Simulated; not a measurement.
Effect of the nuclear size on neutral flerovium, [Rn] 5f14 6d10 7s2 7p2. Calculated with a radial shooting solver on a logarithmic mesh with Libxc functionals: Dirac Kohn-Sham, BLYP, spin-unpolarised, spherical densities, finite nucleus; open shells fill j = l - 1/2 first; Fermi nuclear charge, rms radius 6.1 fm. The rms radius is varied about that value; shifts are against it.

rms radius (fm),total energy shift (eV),density at nucleus (e/bohr^3),1s1/2 shift (meV),2s1/2 shift (meV),5p1/2 shift (meV),6s1/2 shift (meV),6p1/2 shift (meV),7s1/2 shift (meV),7p1/2 shift (meV)
5.1453,-984,4.957e+07,-346000,-75700,-302,-395,-55.6,-45.7,0.998
5.8778,-232,4.354e+07,-81700,-17900,-71.5,-93.0,-13.2,-10.8,0.234
6.1036,0,4.197e+07,0.000,0.000,0.000,0.000,0.000,0.000,0.000
6.5247,434,3.932e+07,153000,33300,134,174,24.7,20.1,-0.433
6.775,693,3.79e+07,244000,53200,214,277,39.5,32.0,-0.689

Slopes of the eigenvalues against <r^2> in GHz/fm^2, as finite differences over the two radii next to the reference (eigenvalue slopes, not the field-shift constants of lines): 1s1/2 7060000, 2s1/2 1540000, 5p1/2 6190, 6s1/2 8030, 6p1/2 1140, 7s1/2 930, 7p1/2 -20.1.

Run times: 5 timed runs behind this took 0.18 s of wall time each, on one thread (processor not recorded).
